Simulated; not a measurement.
Species: Re10+. Configuration: [Kr] 4d10 4f14 5s2 5p3. Method: Dirac Kohn-Sham, PBE, spin-unpolarised, spherical densities, point nucleus; open shells fill j = l - 1/2 first; computed with a radial shooting solver on a logarithmic mesh with Libxc functionals.

Spin-orbit splittings of the eigenvalues, e(l+1/2) - e(l-1/2), with zeta = 2 splitting/(2l+1) and mean radii in bohr:

shell  occ.  splitting (eV)  zeta (eV)  <r> j=l-1/2  <r> j=l+1/2
2p        6            1440      960.1      0.06246      0.07053
3p        6           312.9      208.6       0.1869       0.2018
3d       10           67.94      27.18       0.1764       0.1810
4p        6           73.03      48.69       0.4447       0.4779
4d       10           13.53      5.412       0.4921       0.5033
4f       14           2.603     0.7438       0.5571       0.5641
5p        3           13.96      9.306        1.043        1.110

Run time: the run behind this took 0.37 s of wall time on one thread (processor not recorded).
